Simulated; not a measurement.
The lawrencium ion Lr4+, configuration [Rn] 5f13.

Method: Dirac Kohn-Sham, PBE, spin-unpolarised, spherical densities, point nucleus; open shells fill j = l - 1/2 first; computed with a radial shooting solver on a logarithmic mesh with Libxc functionals.

Energy parts (eV):
part                       energy
total                 -1028109.90
kinetic                1367413.18
electron-nucleus      -2751395.19
Hartree                 372036.14
exchange-correlation    -16164.03

Orbitals (lengths in bohr, moments of r in powers of bohr; r(90%) holds 90 % of the orbital's charge):
| orbital | occ. | eigenvalue (eV) | <r^2> | r(90%) | <r^4> |
|---|---|---|---|---|---|
| 1s1/2 | 2 | -153892.1 | 0.0001856 | 0.0214 | 1.034e-07 |
| 2s1/2 | 2 | -30097.19 | 0.002683 | 0.0750 | 0.00001317 |
| 2p1/2 | 2 | -29097.73 | 0.001798 | 0.0643 | 7.258e-06 |
| 2p3/2 | 4 | -22251.48 | 0.002953 | 0.0801 | 0.00001721 |
| 3s1/2 | 2 | -7890.094 | 0.01752 | 0.183 | 0.0004695 |
| 3p1/2 | 2 | -7441.371 | 0.01556 | 0.175 | 0.0003904 |
| 3p3/2 | 4 | -5817.447 | 0.02157 | 0.204 | 0.0007290 |
| 3d3/2 | 4 | -5151.021 | 0.01595 | 0.181 | 0.0004476 |
| 3d5/2 | 6 | -4847.606 | 0.01750 | 0.189 | 0.0005295 |
| 4s1/2 | 2 | -2168.672 | 0.07952 | 0.380 | 0.009048 |
| 4p1/2 | 2 | -1961.112 | 0.07830 | 0.380 | 0.008975 |
| 4p3/2 | 4 | -1514.404 | 0.1035 | 0.435 | 0.01552 |
| 4d3/2 | 4 | -1198.906 | 0.1000 | 0.435 | 0.01527 |
| 4d5/2 | 6 | -1121.321 | 0.1075 | 0.451 | 0.01758 |
| 4f5/2 | 6 | -705.6516 | 0.09571 | 0.440 | 0.01575 |
| 4f7/2 | 8 | -683.7225 | 0.09912 | 0.447 | 0.01682 |
| 5s1/2 | 2 | -541.1905 | 0.3202 | 0.754 | 0.1430 |
| 5p1/2 | 2 | -454.4536 | 0.3396 | 0.781 | 0.1635 |
| 5p3/2 | 4 | -335.7016 | 0.4492 | 0.898 | 0.2867 |
| 5d3/2 | 4 | -211.7581 | 0.5336 | 0.994 | 0.4251 |
| 5d5/2 | 6 | -194.3811 | 0.5773 | 1.03 | 0.4988 |
| 5f5/2 | 6 | -56.1303 | 1.057 | 1.47 | 2.114 |
| 5f7/2 | 7 | -53.3375 | 1.120 | 1.52 | 2.395 |
| 6s1/2 | 2 | -112.8934 | 1.496 | 1.64 | 3.186 |
| 6p1/2 | 2 | -85.9591 | 1.809 | 1.82 | 4.778 |
| 6p3/2 | 4 | -65.9251 | 2.552 | 2.16 | 9.520 |

The highest occupied level is 5f7/2 at -53.337 eV. The density falls to 0.001 e/bohr^3 at r = 3.09 bohr. For comparison, the ionisation energy in NIST's Atomic Spectra Database is 56 eV (theoretical). In exact Kohn-Sham theory the highest level is minus the ionisation energy, but local and semilocal functionals leave it too shallow, through self-interaction and a potential that decays too fast; potentials with the right tail come closer. Summed over all electrons, <r^2> = 43.20 bohr^2, which gives a Langevin (diamagnetic) susceptibility term of -34.2 x 10^-6 cm^3/mol.

Beside tabulated values, note that spin-unpolarised runs miss the spin-polarisation part of the exchange energy of open shells.

Cost: the calculation behind this took 0.24 s of wall time on one thread (processor not recorded).
